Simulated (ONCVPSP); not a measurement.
# Scattering properties, ONCV potential for Fe (Z = 26)

ONCVPSP 4.0.1 input, shortened (lines: element, Z, core and valence counts, functional; n l f; lmax; l rc ep ncon nbas qcut; lloc lpopt rc5 dvloc0; l nproj debl; icmod fcfact rcfact), PBEsol, scalar-relativistic:

```
  Fe 26.00    3    5  -116133      upf
    1    0    2.00
    2    0    2.00
    2    1    6.00
    3    0    2.00
    3    1    6.00
    3    2    6.00
    4    0    1.75
    4    1    0.25
    2
    0    1.30    0.00    4    9    9.60
    1    1.70    0.00    4    9    7.90
    2    1.30    0.00    3    8   14.70
    2    5    1.30    0.00
    0    2    2.70
    1    2    0.80
    2    0    1.70
    3    2.00    1.75
```

The phase is arctan(r·R′/R) of the radial function R(r), unwrapped; energies in Ha, scanned from -5 to 5 Ha. A pole is an energy at which the radial function vanishes at the test radius. The pseudo phase is shifted by a multiple of π to meet the all-electron one at the reference energy, and phase errors are pseudo minus all-electron; the curves can meet again beyond the range given. Levels narrower than the energy grid can be missing from the lists of poles.

```json
{"channel": "s", "radius (bohr)": "1.32", "reference energy (Ha)": "-0.21", "poles, all-electron": "-2.74", "poles, pseudo": "-2.74", "unbroken range about the reference energy with phases within 0.05 rad": "the whole range", "phase error 1 Ha above the reference energy (rad)": "+0.001"}
{"channel": "p", "radius (bohr)": "1.72", "reference energy (Ha)": "-0.06", "poles, all-electron": "-2.04, 4.82", "poles, pseudo": "-2.04, 4.88", "unbroken range about the reference energy with phases within 0.05 rad": "the whole range", "phase error 1 Ha above the reference energy (rad)": "+0.001"}
{"channel": "d", "radius (bohr)": "1.32", "reference energy (Ha)": "-0.29", "poles, all-electron": "0.75", "poles, pseudo": "0.81", "unbroken range about the reference energy with phases within 0.05 rad": "below 1.9", "phase error 1 Ha above the reference energy (rad)": "+0.013"}
```

Note: ghosts flagged at negative energy: s at -836.0 eV; no localised positive-energy state flagged. A true bound ghost makes a file unfit for plane-wave use.

Phases in the p channel:

```csv
E (Ha),all-electron,pseudo
-4.96,1.315,1.315
-4.72,1.304,1.304
-4.48,1.290,1.291
-4.24,1.275,1.275
-4.00,1.256,1.257
-3.76,1.233,1.233
-3.52,1.202,1.202
-3.28,1.157,1.157
-3.04,1.083,1.084
-2.80,0.932,0.933
-2.56,0.425,0.426
-2.32,-1.038,-1.038
-2.08,-1.535,-1.535
-1.84,-1.692,-1.692
-1.60,-1.779,-1.779
-1.36,-1.843,-1.843
-1.12,-1.901,-1.901
-0.88,-1.962,-1.962
-0.64,-2.031,-2.031
-0.40,-2.115,-2.115
-0.16,-2.226,-2.226
0.08,-2.379,-2.379
0.32,-2.596,-2.596
0.56,-2.899,-2.899
0.80,-3.270,-3.269
1.04,-3.628,-3.626
1.28,-3.905,-3.904
1.52,-4.101,-4.099
1.76,-4.237,-4.235
2.00,-4.335,-4.333
2.24,-4.407,-4.406
2.48,-4.464,-4.462
2.72,-4.509,-4.507
2.96,-4.545,-4.543
3.20,-4.577,-4.574
3.44,-4.603,-4.601
3.68,-4.627,-4.624
3.92,-4.647,-4.645
4.16,-4.667,-4.663
4.40,-4.684,-4.681
4.64,-4.701,-4.697
4.88,-4.717,-4.713
```

The ONCVPSP run behind this took 4.5 s on one thread (processor not recorded).
